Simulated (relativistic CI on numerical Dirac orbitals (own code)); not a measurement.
**Forbidden lines of Rn82+**

These numbers are calculated, not measured: Dirac-Coulomb-Breit CI, KLI orbitals optimised for each configuration, a model potential for QED, unscaled Slater integrals (own radial code, finite nucleus).

Configuration list (outside the closed core 1s2): 2s², 2s2p, 2p², 2p3s, 2p3p, 2s3s, 2s3p, 2s3d, 2s4s, 2s4p, 2s4d, 2s4f, 3s², 3s3p, 3p². Levels of other configurations are missing.

```tsv
λ vac (nm)	Lower	Upper	Type	A (s⁻¹)	E lower (10³ cm⁻¹)	E upper (10³ cm⁻¹)
0.05824	2s2p ³P°1 [3]	2s4f ³F°3 [45]	E2	1.47e+13	2165	173865
0.06740	2s2p ³P°2 [5]	2s4f ³F°4 [47]	E2	1.88e+13	25874	174234
0.06781	2s2p ¹P°1 [6]	2s4f ¹F°3 [48]	E2	1.59e+13	26772	174249
0.07536	2s2p ³P°0 [2]	2s3p ³P°2 [19]	E2	1.88e+12	1852	134548
0.07554	2s2p ³P°1 [3]	2s3p ³P°2 [19]	E2	2.91e+12	2165	134548
0.09202	2s2p ³P°2 [5]	2s3p ³P°2 [19]	E2	2.82e+12	25874	134548
0.09279	2s2p ¹P°1 [6]	2s3p ³P°2 [19]	E2	1.12e+12	26772	134548
0.09847	2s2p ³P°2 [5]	2s3p ³P°0 [14]	E2	7.94e+12	25874	127433
0.09934	2s2p ¹P°1 [6]	2s3p ³P°0 [14]	M1	3.13e+11	26772	127433
0.42177	2s2p ³P°1 [3]	2s2p ³P°2 [5]	M1	1.14e+11	2165	25874
```

Terms are leading LS components. Brackets give the number of a level in order of energy, since labels repeat. The list gives strong lines, with weight on those to low levels, among the lowest 48 of 58 levels, so that lines to higher ones, which can be the strongest, are missing. Levels whose partners in the same complex of configurations lie outside the list can be far off, and so can their lines. Rates are taken at the computed energies, electric ones in the length gauge.

At this charge energies of transitions that change n are usually good to better than 1 %, and those within a shell (Δn = 0) to a few per cent.

LS names give the leading component of a level, which can be under half, so a name can repeat, a term be missing and a line seem to break the LS rules.

Timing: the calculation behind this took 0.83 s of wall time on one thread (processor not recorded).
